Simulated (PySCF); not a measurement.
# Unknown compound

Molecular formula: C5H9NO3Si. Simulated spectra:

1H NMR (600 MHz, computed): δ 8.28 (s, 1H), 5.13 (s, 3H), 4.73 (s, 2H), 3.78 (s, 3H).

13C{1H} NMR (computed): δ 158.4 (C), 147.6 (C), 145.7 (CH), 64.0 (CH2), 59.5 (CH3).

[PySCF 2.14.0 with density-fitted response routines: GFN2-xTB geometry; GIAO PBE0/pcSseg-1 shieldings; a single conformation; no relativistic terms; no solvent; fast rotation and ring inversion assumed for equivalent nuclei]

Scale: 1H (σref 31.72) and 13C (σref 186.93) against TMS (reference shieldings calculated alike).

Which candidate is it?
A. CO[Si@@](N)(O)c1ccco1
B. CO[Si@H](O)n1ccc(O)c1
C. CCOc1nocc1O[SiH3]
D. OCCc1nocc1O[SiH3]
E. COCc1nocc1O[SiH3]
F. C=C(OC)[SiH2]/N=C\C(=O)O

Results:

E. 

1. Rings plus π bonds: 3 (1 ring in the answer).
2. 5 carbon signals for 5 carbons: no two carbons are equivalent.
3. Carbon types of the structure: 2 × C, 1 × CH, 1 × CH2, 1 × CH3, leaving 3 H on heteroatoms.
4. δC 158.4: substituted aromatic carbon next to a ring nitrogen.
5. δC 147.6: aromatic carbon bearing oxygen; an ipso carbon deshielded by its heteroatom.
6. δC 145.7: aromatic CH next to the ring oxygen.
7. δC 64.0: sp3 CH2 bonded to O, on an aromatic ring; the inductive effect lowers its shielding.
8. δC 59.5: methyl carbon bonded to O; the inductive effect lowers its shielding.

The others: OCCc1nocc1O[SiH3] has carbons computed at 163.9, 147.3, 145.5, 65.5, 29.7, with a different DEPT pattern; CCOc1nocc1O[SiH3] has carbons computed at 169.4, 150.3, 137.5, 67.5, 14.8; CO[Si@H](O)n1ccc(O)c1 would give 5 signals for carbon-bound and other non-exchanging H, not 4; CO[Si@@](N)(O)c1ccco1 has carbons computed at 160.7, 152.0, 126.6, 115.7, 53.8, with a different DEPT pattern; C=C(OC)[SiH2]/N=C\C(=O)O would give 5 signals for carbon-bound and other non-exchanging H, not 4.

Shifts are as computed. Against solution values, carbons near 30 ppm lie about +3 ppm off and those near 130 ppm about +5 ppm. Of 1309 compounds with measured shifts, 239 miss one by over three times the rms of a fit or turn the order of signals round; such compounds aren't used in these exercises. No couplings were computed; multiplicities are counted from neighbouring protons, with m where these are inequivalent, close in shift, in a saturated or five-membered ring or joined by F or P, and br s for small geminal =CH2 splittings.

Timing: 6 timed runs behind this (PBE0/pcSseg-1 NMR shielding; inputs of 19 atoms) needed 53 s to 1.7 min of wall time each (median 85 s), on one thread of Arm Neoverse N1 or Arm Neoverse V2. The hosts were shared with other jobs.
